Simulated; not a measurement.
Relaxation of a periodic cell of 17 atoms, Si16F (host Si, host structure diamond, interstitial F), to a largest force component of 0.03 eV/Å in at most 60 steps.

The calculation used an electronic-structure code, DFT PBEsol, scalar-relativistic, plane waves, PAW. Settings: PAW set soft_1, cutoff 420 eV, k mesh 2x2x2, fermi-dirac smearing 0.02 eV, spin collinear.

```xyz
17
Lattice="0.0000 5.4300 5.4300 5.4300 0.0000 5.4300 5.4300 5.4300 0.0000" Properties=species:S:1:pos:R:3
Si 0.000 0.000 0.000
Si 1.357 1.357 1.357
Si 2.715 2.715 0.000
Si 4.072 4.072 1.357
Si 2.715 0.000 2.715
Si 4.072 1.357 4.072
Si 5.430 2.715 2.715
Si 6.787 4.072 4.072
Si 0.000 2.715 2.715
Si 1.357 4.072 4.072
Si 2.715 5.430 2.715
Si 4.072 6.787 4.072
Si 2.715 2.715 5.430
Si 4.072 4.072 6.787
Si 5.430 5.430 5.430
Si 6.787 6.787 6.787
F 5.360 5.438 2.711
```

Task: Where does it end, and by what steps?

Result: The forces met the threshold. Limits of this set-up: coarse k mesh, PAW files made for another functional. After 10 steps the energy has fallen by 0.092 eV; Si12 moved furthest, 0.27 Å. Joined: Si12–F17.

```tsv
step	energy less start (eV)	largest force component (eV/Å)	accepted
0	0.0000	0.333	yes
1	-0.0192	0.104	yes
2	-0.0217	0.061	yes
3	-0.0251	0.046	yes
4	-0.0291	0.065	yes
5	-0.0322	0.073	yes
6	-0.0257	0.393	no
7	-0.0573	0.220	yes
8	-0.0739	0.204	yes
9	-0.0909	0.038	yes
10	-0.0915	0.012	yes
```

```xyz
17
Lattice="0.0000 5.4300 5.4300 5.4300 0.0000 5.4300 5.4300 5.4300 0.0000" Properties=species:S:1:pos:R:3
Si -0.019 0.015 0.017
Si 1.393 1.397 1.318
Si 2.807 2.620 -0.095
Si 4.030 4.034 1.319
Si 2.693 0.016 2.731
Si 4.060 1.365 4.081
Si 5.410 2.733 2.731
Si 6.823 4.034 4.111
Si 0.024 2.788 2.686
Si 1.325 4.101 4.092
Si 2.638 5.403 2.687
Si 4.224 6.633 3.916
Si 2.700 2.727 5.441
Si 4.048 4.101 6.815
Si 5.453 5.403 5.502
Si 6.754 6.808 6.815
F 5.297 5.560 2.844
```

Run time: 52 s on 2 threads of AMD EPYC 9R45 96-Core Processor (Zen 5), with other jobs on the host, peak memory 0.76 GiB.
